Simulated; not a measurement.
Valence configurations of neutral meitnerium (all share [Rn]). All-electron calculation, Dirac Kohn-Sham, LDA (Slater exchange, Perdew-Wang correlation), spin-unpolarised, spherical densities, finite nucleus; open shells are shared between the two j in proportion to 2j + 1; Fermi nuclear charge, rms radius 6.02 fm (estimated from 0.836 A^(1/3) + 0.57 fm). Program: a radial shooting solver on a logarithmic mesh with Libxc functionals. Order these by energy: 5f14 6d8 7s1; 5f14 6d7 7s2; 5f14 6d7 7s1.5 7p0.5; 5f13 6d9 7s1; 5f13.5 6d6.5 7s2 7p1; 5f13.5 6d7.5 7s2; 5f13.5 6d9.5; 5f13.5 6d7 7s2 7p0.5; 5f13 6d7 7s2 7p1; 5f14 6d7 7s1 7p1.

Answer. From the lowest, in eV above it: 5f14 6d7 7s2 0.000; 5f14 6d8 7s1 2.309; 5f14 6d7 7s1.5 7p0.5 3.484; 5f14 6d7 7s1 7p1 7.097; 5f13.5 6d7.5 7s2 22.173; 5f13.5 6d7 7s2 7p0.5 24.959; 5f13.5 6d9.5 26.542; 5f13.5 6d6.5 7s2 7p1 28.169; 5f13 6d9 7s1 47.286; 5f13 6d7 7s2 7p1 52.072. A standard periodic table (an extrapolation for this element) lists [Rn] 5f14 6d7 7s2 as the ground configuration; this level of theory agrees among the configurations tried. The energies are those of spherical spin-averaged densities, not of single terms.

Run times: 10 timed runs behind this took 0.19 to 0.21 s of wall time each (median 0.2 s), on one thread (processor not recorded).
